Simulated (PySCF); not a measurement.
## Where the electron goes

C3H16OSi4.
Structure used (PBE0-D3(BJ)/def2-SVP), in Å, numbered top down from 1:
```
atom  x, y, z in Å
C1     2.6304    1.1255   -0.9342
C2     2.1346    0.0622    0.0299
C3     2.4847   -1.3427   -0.4161
O4     0.7229    0.1308    0.1532
Si5   -0.1388    1.1689    1.1379
Si6   -2.2714    0.2120    1.0469
Si7   -1.8205   -2.0583    0.6666
Si8   -3.4372    1.0875   -0.7866
H9     2.1775    0.9754   -1.9264
H10    2.3629    2.1347   -0.5851
H11    3.7250    1.0825   -1.0391
H12    2.5918    0.2422    1.0246
H13    3.5738   -1.4673   -0.5097
H14    2.1072   -2.0801    0.3070
H15    2.0215   -1.5529   -1.3925
H16    0.4440    1.1678    2.5210
H17   -0.0967    2.5817    0.6379
H18   -3.0401    0.4211    2.3156
H19   -1.3088   -2.2274   -0.7259
H20   -0.7965   -2.5608    1.6335
H21   -3.0624   -2.8790    0.8230
H22   -4.7368    0.3768   -0.9947
H23   -3.7118    2.5456   -0.5958
H24   -2.5935    0.9135   -2.0091
```

Theory: TDDFT CAM-B3LYP/def2-SVPD, vertical, gas phase, core orbitals frozen in the response (PySCF 2.14.0, density-fitted response routines).

Kohn–Sham orbitals with the atoms that hold most of them (Löwdin shares over 4%, at most four atoms; ? is withheld):

| orbital | ε (eV) | atoms |
| --- | --- | --- |
| HOMO-3 | -10.19 | O4 33%, C2 15%, C3 8%, H12 8% |
| HOMO-2 | -9.54 | O4 45%, Si5 11%, C2 9%, C1 8% |
| HOMO-1 | -9.09 | ? |
| HOMO | ? | ? |
| LUMO | 0.60 | Si5 25%, Si6 18%, Si7 12%, H17 7% |
| LUMO+1 | 0.88 | Si8 25%, Si7 19%, Si6 18%, H23 11% |
| LUMO+2 | 0.92 | Si6 20%, Si8 17%, Si5 14%, Si7 12% |

Which atoms hold the HOMO-1, and with what shares?

Si6 (bonded to 3 Si and H) 32%; Si8 (bonded to Si and 3 H) 25%; Si7 (bonded to Si and 3 H) 16%; H23 (bonded to Si) 5%. By element: silicon 73% or more, hydrogen 5% or more.

Give the leading atoms of the HOMO.

Si6 (bonded to 3 Si and H) 29%; Si5 (bonded to O, Si and 2 H) 23%; Si7 (bonded to Si and 3 H) 13%; O4 (bonded to C and Si) 8%. By element: silicon 66% or more, oxygen 8%.

What is the HOMO energy, and the HOMO–LUMO gap?

ε(HOMO) = -8.92 eV; the gap is 9.52 eV (0.3498 hartree).

How does S1 compare with the orbital gap of 9.52 eV?

S1 is at 6.28 eV (f = 0.050), 3.24 eV below the gap, made of HOMO→LUMO (80%). 

Next come S2 at 6.63 eV (f 0.0018), HOMO→LUMO+1 (32%), HOMO→LUMO+2 (28%), HOMO-1→LUMO+1 (13%); S3 at 6.65 eV (f 0.016), HOMO-1→LUMO (59%), HOMO-1→LUMO+2 (13%); S4 at 6.90 eV (f 0.013), HOMO-2→LUMO (28%), HOMO→LUMO+2 (17%), HOMO→LUMO+1 (17%); S5 at 6.91 eV (f 0.0059), HOMO-2→LUMO (43%), HOMO→LUMO+1 (19%), HOMO-1→LUMO+1 (15%).

Löwdin shares depend on the basis, the more so with diffuse functions.

One conformer stands for the species.

Run time: the TDDFT CAM-B3LYP/def2-SVPD run behind this (24 atoms in its input) took 14 min of wall time on one thread (processor not recorded).
